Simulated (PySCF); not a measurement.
Isomers of C3H12OSi2.

All values: CAM-B3LYP/def2-SVPD (PySCF) at GFN2-xTB geometries, gas phase, one conformer each. Core orbitals are frozen in the response; Δα² is half the sum of the squared differences of the principal polarisabilities.

**Question.** Rank by HOMO–LUMO gap, lowest first.
A. `[CH3:1][SiH2:2][SiH2:3][CH2:4][CH2:5][OH:6]` with C1–Si2–Si3–C4 -92°, Si2–Si3–C4–C5 56°, Si3–C4–C5–O6 -56°, C4–C5–O6–H -62°
B. `[CH3:1][SiH2:2][O:3][SiH:4]([CH3:5])[CH3:6]` with C1–Si2–O3–Si4 36°, Si2–O3–Si4–C5 133°
C. `[CH3:1][CH:2]([CH3:3])[Si@H:4]([OH:5])[SiH3:6]` with C1–C2–Si4–O5 -51°, C2–Si4–O5–H 51°
D. `[CH3:1][SiH2:2][C@@H:3]([CH3:4])[O:5][SiH3:6]` with C1–Si2–C3–C4 178°, Si2–C3–O5–Si6 177°
E. `[OH:1][CH2:2][CH2:3][SiH2:4][CH2:5][SiH3:6]` with H–O1–C2–C3 -58°, O1–C2–C3–Si4 69°, C2–C3–Si4–C5 87°, C3–Si4–C5–Si6 -57°
F. `[CH3:1][O:2][Si:3]([CH3:4])([CH3:5])[SiH3:6]` with C1–O2–Si3–C4 180°

**Answer.** C (9.64 eV), F (9.85 eV), A (10.06 eV), D (10.18 eV), E (10.32 eV), B (10.54 eV).

**Question.** Rank by polarisability anisotropy Δα, highest first.
A. `[CH3:1][CH:2]([CH3:3])[SiH2:4][O:5][SiH3:6]` with C1–C2–Si4–O5 57°
B. `[CH3:1][SiH2:2][CH2:3][CH2:4][O:5][SiH3:6]` with C1–Si2–C3–C4 -163°, Si2–C3–C4–O5 -40°, C3–C4–O5–Si6 -170°
C. `[CH3:1][O:2][Si:3]([CH3:4])([CH3:5])[SiH3:6]` with C1–O2–Si3–C4 180°
D. `[OH:1][CH2:2][CH2:3][CH:4]([SiH3:5])[SiH3:6]` with H–O1–C2–C3 -168°, O1–C2–C3–C4 68°, C2–C3–C4–Si5 -50°
E. `[CH3:1][CH2:2][CH2:3][SiH2:4][O:5][SiH3:6]` with C1–C2–C3–Si4 -64°, C2–C3–Si4–O5 -167°, C3–Si4–O5–Si6 -23°
F. `[CH3:1][C@H:2]([CH2:3][OH:4])[SiH2:5][SiH3:6]` with C1–C2–C3–O4 -172°, C2–C3–O4–H 179°, C1–C2–Si5–Si6 -175°

**Answer.** F (4.16 Å³), B (3.71 Å³), D (3.35 Å³), E (3.08 Å³), A (2.62 Å³), C (1.64 Å³).

All values together:

```tsv
SMILES	μ (D)	HOMO (eV)	LUMO (eV)	α (Å³)	Δα (Å³)
CC(C)[SiH2]O[SiH3]	0.83	-9.16	0.94	13.40	2.62
C[SiH2][SiH2]CCO	1.71	-9.11	0.95	14.52	2.81
CO[Si](C)(C)[SiH3]	0.93	-8.80	1.05	14.28	1.64
CCC[SiH2]O[SiH3]	1.03	-9.34	0.93	13.37	3.08
C[C@H](CO)[SiH2][SiH3]	2.64	-9.02	0.95	14.66	4.16
C[SiH2]CCO[SiH3]	1.29	-9.45	1.03	13.81	3.71
CC(C)[Si@H](O)[SiH3]	1.86	-9.02	0.61	14.22	3.87
CC[SiH2]CO[SiH3]	0.71	-8.84	0.99	13.74	2.80
OCC[SiH2]C[SiH3]	2.21	-9.40	0.92	14.04	2.53
OCCC([SiH3])[SiH3]	2.85	-9.26	0.94	14.15	3.35
C[SiH2][C@@H](C)O[SiH3]	0.97	-9.09	1.10	13.79	2.63
C[SiH2]O[SiH](C)C	0.87	-9.39	1.15	13.37	2.19
```

Conformers: `[CH3:1][CH:2]([CH3:3])[SiH2:4][O:5][SiH3:6]` with C1–C2–Si4–O5 57°; `[CH3:1][SiH2:2][SiH2:3][CH2:4][CH2:5][OH:6]` with C1–Si2–Si3–C4 -92°, Si2–Si3–C4–C5 56°, Si3–C4–C5–O6 -56°, C4–C5–O6–H -62°; `[CH3:1][O:2][Si:3]([CH3:4])([CH3:5])[SiH3:6]` with C1–O2–Si3–C4 180°; `[CH3:1][CH2:2][CH2:3][SiH2:4][O:5][SiH3:6]` with C1–C2–C3–Si4 -64°, C2–C3–Si4–O5 -167°, C3–Si4–O5–Si6 -23°; `[CH3:1][C@H:2]([CH2:3][OH:4])[SiH2:5][SiH3:6]` with C1–C2–C3–O4 -172°, C2–C3–O4–H 179°, C1–C2–Si5–Si6 -175°; `[CH3:1][SiH2:2][CH2:3][CH2:4][O:5][SiH3:6]` with C1–Si2–C3–C4 -163°, Si2–C3–C4–O5 -40°, C3–C4–O5–Si6 -170°; `[CH3:1][CH:2]([CH3:3])[Si@H:4]([OH:5])[SiH3:6]` with C1–C2–Si4–O5 -51°, C2–Si4–O5–H 51°; `[CH3:1][CH2:2][SiH2:3][CH2:4][O:5][SiH3:6]` with C1–C2–Si3–C4 179°, C2–Si3–C4–O5 -48°, Si3–C4–O5–Si6 -73°; `[OH:1][CH2:2][CH2:3][SiH2:4][CH2:5][SiH3:6]` with H–O1–C2–C3 -58°, O1–C2–C3–Si4 69°, C2–C3–Si4–C5 87°, C3–Si4–C5–Si6 -57°; `[OH:1][CH2:2][CH2:3][CH:4]([SiH3:5])[SiH3:6]` with H–O1–C2–C3 -168°, O1–C2–C3–C4 68°, C2–C3–C4–Si5 -50°; `[CH3:1][SiH2:2][C@@H:3]([CH3:4])[O:5][SiH3:6]` with C1–Si2–C3–C4 178°, Si2–C3–O5–Si6 177°; `[CH3:1][SiH2:2][O:3][SiH:4]([CH3:5])[CH3:6]` with C1–Si2–O3–Si4 36°, Si2–O3–Si4–C5 133°.

Timing: 12 timed runs behind this (TDDFT CAM-B3LYP/def2-SVPD; inputs of 18 atoms) took 37 s to 3 min of wall time each (median 86 s), on one thread of various Arm Neoverse and Intel Xeon processors (where recorded). Some hosts were shared, so the times are rough.
